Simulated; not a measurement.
Kinetic energies: the exact non-interacting value of the Kohn-Sham orbitals and orbital-free approximations, as 100 (|E| - |E exact|)/|E exact|, negative where the magnitude is too small. Species: N3+ [He] 2s2; As3+ [Ar] 3d10 4s2; Al3+ [Ne]; Th88+ [He]. Calculated with a radial shooting solver on a logarithmic mesh with Libxc functionals: non-relativistic Kohn-Sham, r2SCAN, spin-polarised, spherical densities, point nucleus; meta-GGA in the generalised Kohn-Sham scheme. Every spin shell is full or empty, so the densities are truly spherical. Functionals are evaluated on that one density, not self-consistently.

| functional | N3+ | As3+ | Al3+ | Th88+ |
|---|---|---|---|---|
| exact (hartree) | 51.0735 | 2232.43 | 240.061 | 8043.87 |
| Thomas-Fermi | -10.50 | -6.08 | -7.64 | -8.25 |
| von Weizsacker | -9.95 | -52.13 | -34.65 | 0.00 |
| TF + vW | +79.56 | +41.78 | +57.70 | +91.75 |
| LC94 | -0.48 | 0.00 | +0.23 | +2.35 |
| APBEK | -0.45 | +0.08 | +0.36 | +2.19 |
| revAPBEK | +0.33 | +0.31 | +0.77 | +3.08 |
| Thakkar | -0.28 | -0.49 | +0.09 | +2.54 |
| Pearson | -4.62 | -1.15 | -1.77 | -2.23 |
| PG1 | +44.14 | +17.90 | +27.70 | +55.46 |
| DePristo-Kress | -1.83 | -0.10 | +0.17 | +3.07 |
| Ernzerhof | +1.50 | -0.40 | +0.46 | +6.83 |

Cost: 4 timed runs behind this took 0.09 to 0.25 s of wall time each, on one thread (processor not recorded).
